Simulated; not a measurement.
MoO octamethylporphyrin (C₂₈H₂₈MoN₄O), relaxed as a singlet with RKS PBE-D4/def2-SVP, starting from the force-field geometry. Force threshold 0.03 eV/Å.

In the def2 sets Mo takes a core potential; there is no spin–orbit coupling. Single mean-field runs in def2-SVP are fitted with def2-universal-jkfit.

Start:

Cartesian coordinates in Å:
```
C -2.597 2.274 4.512
C -2.303 1.371 3.391
C -3.057 0.231 3.022
C -4.303 -0.237 3.724
C -2.443 -0.376 1.903
C -2.887 -1.530 1.245
C -2.281 -2.131 0.119
N -1.110 -1.685 -0.510
C -0.845 -2.550 -1.579
C 0.280 -2.466 -2.452
C 1.244 -1.493 -2.455
N 1.337 -0.425 -1.532
C 2.493 0.327 -1.846
C 2.922 1.493 -1.195
C 2.342 2.089 -0.081
N 1.140 1.636 0.546
C 0.871 2.544 1.636
C -0.209 2.440 2.506
C -1.230 1.457 2.488
N -1.293 0.366 1.581
C 1.879 3.493 1.634
C 1.985 4.635 2.623
C 2.784 3.252 0.575
C 3.975 4.042 0.255
C 3.096 -0.270 -2.960
C 4.353 0.205 -3.667
C 2.336 -1.396 -3.322
C 2.638 -2.315 -4.460
C -1.825 -3.547 -1.579
C -1.938 -4.699 -2.544
C -2.724 -3.293 -0.553
C -3.941 -4.079 -0.198
H -3.166 1.761 5.310
H -1.652 2.651 4.978
H -3.202 3.141 4.136
H -5.027 -0.694 2.980
H -4.043 -1.016 4.451
H -4.809 0.602 4.226
H -3.783 -2.005 1.614
H 0.310 -3.240 -3.225
H 3.835 1.949 -1.558
H -0.283 3.168 3.280
H 2.566 5.483 2.184
H 0.976 5.040 2.862
H 2.486 4.285 3.522
H 4.353 4.597 1.145
H 4.818 3.374 -0.100
H 3.734 4.765 -0.565
H 4.369 -0.124 -4.702
H 5.225 -0.246 -3.151
H 4.424 1.298 -3.640
H 2.361 -3.359 -4.212
H 2.071 -1.992 -5.370
H 3.741 -2.338 -4.700
H -1.283 -5.526 -2.225
H -1.611 -4.371 -3.575
H -2.980 -5.056 -2.649
H -4.836 -3.631 -0.663
H -3.844 -5.153 -0.538
H -4.086 -4.126 0.883
Mo -0.215 0.220 -0.255
O -1.138 1.179 -1.271
```

| step | energy (eV) | largest force component (eV/Å) | SCF passes |
| --- | --- | --- | --- |
| 1 | -39290.9205 | 2.952 | 74 |
| 2 | -39291.8638 | 1.525 | 38 |
| 3 | -39292.0263 | 0.399 | 37 |
| 4 | -39292.0494 | 0.340 | 37 |
| 5 | -39292.0708 | 0.136 | 29 |
| 6 | -39292.0843 | 0.076 | 36 |
| 7 (rejected) | -39292.0792 | 0.399 | 38 |
| 8 | -39292.1092 | 0.070 | 35 |
| 9 | -39292.1253 | 0.154 | 35 |
| 10 | -39292.1342 | 0.170 | 31 |
| 11 | -39292.1371 | 0.179 | 31 |
| 12 | -39292.1427 | 0.339 | 28 |
| 13 | -39292.1531 | 0.149 | 27 |
| 14 | -39292.1601 | 0.049 | 27 |
| 15 | -39292.1617 | 0.014 | 27 |

Force components are those of the run's own axes.

End:

```xyz
62

C    -2.577    2.344    4.461
C    -2.355    1.379    3.341
C    -3.060    0.226    3.041
C    -4.227   -0.372    3.758
C    -2.444   -0.339    1.852
C    -2.881   -1.486    1.193
C    -2.284   -2.059    0.062
N    -1.160   -1.572   -0.584
C    -0.883   -2.474   -1.597
C     0.219   -2.410   -2.463
C     1.212   -1.433   -2.449
N     1.211   -0.328   -1.615
C     2.347    0.398   -1.937
C     2.806    1.529   -1.254
C     2.230    2.123   -0.123
N     1.036    1.720    0.445
C     0.827    2.540    1.537
C    -0.282    2.451    2.388
C    -1.296    1.488    2.350
N    -1.381    0.446    1.439
C     1.910    3.492    1.664
C     2.007    4.540    2.727
C     2.791    3.231    0.621
C     4.065    3.934    0.276
C     3.064   -0.245   -3.027
C     4.326    0.272   -3.639
C     2.364   -1.400   -3.333
C     2.676   -2.439   -4.361
C    -1.863   -3.542   -1.609
C    -1.859   -4.696   -2.560
C    -2.741   -3.282   -0.567
C    -3.921   -4.085   -0.118
H    -3.436    2.046    5.093
H    -1.688    2.417    5.124
H    -2.780    3.368    4.084
H    -5.105   -0.487    3.088
H    -3.990   -1.383    4.152
H    -4.544    0.252    4.616
H    -3.768   -1.992    1.599
H     0.310   -3.209   -3.212
H     3.751    1.964   -1.609
H    -0.338    3.187    3.203
H     2.885    5.197    2.574
H     1.107    5.191    2.746
H     2.100    4.092    3.740
H     4.294    4.742    0.997
H     4.931    3.238    0.273
H     4.020    4.394   -0.734
H     4.672   -0.373   -4.469
H     5.151    0.328   -2.896
H     4.193    1.296   -4.047
H     2.773   -3.448   -3.907
H     1.876   -2.509   -5.129
H     3.624   -2.220   -4.891
H    -0.945   -5.319   -2.447
H    -1.887   -4.358   -3.617
H    -2.731   -5.359   -2.401
H    -4.858   -3.490   -0.150
H    -4.073   -4.978   -0.754
H    -3.802   -4.440    0.928
Mo   -0.384    0.429   -0.437
O    -1.236    1.473   -1.435
```

By distances, no bond broke or formed. The bond that changes most is C17–C21, from 1.38 to 1.45 Å (atoms count from 1).

No frequencies were taken in this run, so the end may be a saddle point.

Run time 95 s (2 threads of AMD EPYC 7R13 on a shared host and a share (18 GiB) of an NVIDIA H100 80GB HBM3).
